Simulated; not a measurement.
Reaction (ligand exchange at the Si–C bond): `FC([SiH3])O[SiH3]` + `N[SiH2]S` → `N[SiH2]S[SiH3]` + `FCO[SiH3]`

Calculated with an electronic-structure code (gas phase, PBE0-D4/def2-TZVP geometries, no zero-point term in ΔE). CCSD(T)/CBS is the MP2 limit (def2-TZVPP, def2-QZVPP) plus CCSD(T) − MP2 in def2-TZVPP, frozen cores. One conformer a species, not always the lowest.

`FC([SiH3])O[SiH3]`:

```xyz
12

F     1.190    0.681    1.053
C     0.160    0.599    0.116
Si   -1.418    1.386    0.857
O    -0.087   -0.725   -0.183
Si    1.033   -1.735   -0.883
H     0.534    1.134   -0.770
H    -2.488    1.342   -0.172
H    -1.127    2.797    1.218
H    -1.813    0.609    2.055
H     1.984   -2.273    0.120
H     0.252   -2.838   -1.487
H     1.779   -0.977   -1.923
```

`N[SiH2]S`:

Z-matrix (Å, degrees):
```
Si
S 1 2.151
N 1 1.706 2 111.5
H 1 1.484 2 111.6 3 -117.8
H 1 1.485 2 105.8 3 122.4
H 2 1.343 1 94.3 3 -148.1
H 3 1.006 1 122.1 2 53.2
H 3 1.006 1 120.4 2 -98.6
```

`N[SiH2]S[SiH3]`:

```xyz
11

N    -1.707   -0.139    1.811
Si   -0.816    0.423    0.468
S     1.304    0.083    0.631
Si    1.680   -0.266   -1.438
H    -1.693   -1.113    2.066
H    -1.809    0.450    2.621
H    -1.072    1.880    0.369
H    -1.254   -0.278   -0.767
H     1.064   -1.540   -1.888
H     3.154   -0.338   -1.594
H     1.147    0.839   -2.279
```

`FCO[SiH3]`:

Cartesian coordinates in Å:
```
F 1.146 0.571 1.505
C -0.187 0.667 1.167
O -0.564 -0.397 0.391
Si 0.052 -0.709 -1.118
H -0.765 0.647 2.093
H -0.308 1.622 0.639
H 0.201 0.575 -1.856
H -0.939 -1.586 -1.780
H 1.366 -1.390 -1.040
```

| level | ΔE (kcal/mol) |
| --- | --- |
| MP2/def2-TZVPP | -24.1 |
| CCSD/CBS(def2) | -22.5 |

Q: What does CCSD(T)/CBS give? (Estimate.)

A: The calculation gave: -22.6 kcal/mol. The listed levels differ from it by -1.5, 0.1 kcal/mol.

Largest T1 diagnostic among the species: 0.012.

From PBE to PBE0 (25 % exact exchange), in def2-TZVPP and without D4, ΔE moves by −1.4 kcal/mol.

CCSD(T)/CBS has its own doubt, a few kJ/mol and more with outer-core shells, so smaller differences from it don't rank the levels.

Wall-clock times of runs on species here (8 to 12 atoms): PBE0-D4/def2-TZVPP single point (4 runs), 2.8 to 4 s each on 2 to 4 threads; MP2/def2-QZVPP single point (4 runs), 14 to 31 s each on 2 to 4 threads; PBE0-D4/def2-TZVP relaxation (4 runs), 36 to 58 s each on 2 to 4 threads; PBE0-D4/def2-TZVP vibrational analysis (2 runs), 75 s to 2 min each on 2 threads; CCSD(T)/def2-TZVPP single point (4 runs), 33 s to 4.1 min each on 2 to 4 threads. The processor was Arm Neoverse V1. The hosts were shared, so the times are rough. The program was a development build.
